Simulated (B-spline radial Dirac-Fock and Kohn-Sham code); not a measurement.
**Satellites and hypersatellites of the K lines of Ds⁵⁺**

System: the Ds⁵⁺ ion, configuration 1s2 2s2 2p6 3s2 3p6 3d10 4s2 4p6 4d10 4f14 5s2 5p6 5d10 5f14 6s2 6p6 6d5 (predicted ground configuration).

Method: Dirac-Fock energy differences between relaxed states, corrected for Breit and QED terms. Computed with a B-spline atomic structure program. Each two-hole energy is an average over J within one jj subconfiguration, not an observable level; in light atoms, where LS coupling holds, the j-resolved values are not observed lines, and for a K spectator the Kα1 hypersatellite is nearly forbidden. The model has no electron correlation.

Lines without a spectator: Kα2 (K-L2) 145940.8 eV, Kα1 (K-L3) 155596.3 eV, Kβ3 (K-M2) 172293.8 eV, Kβ1 (K-M3) 174633.8 eV. Shifts in eV with one spectator hole (a dash: not computed, or left out as unreliable):

```csv
spectator hole,Kα2,Kα1,Kβ3,Kβ1
K (1s),+2000.2,+2402.4,+2678.9,+2777.1
L2 (2p1/2),+322.6,+520.5,–,+799.4
L3 (2p3/2),+118.2,+173.7,+372.0,–
M2 (3p1/2),–,+95.5,+140.9,+172.6
M3 (3p3/2),+22.43,–,+74.4,+83.6
M4 (3d3/2),+4.43,+5.30,–,–
M5 (3d5/2),-1.82,+5.92,–,–
```

Run: 74 s of CPU time on 1 thread of Intel(R) Xeon(R) Platinum 8375C CPU @ 2.90GHz (shared host), peak memory 0.65 GiB.
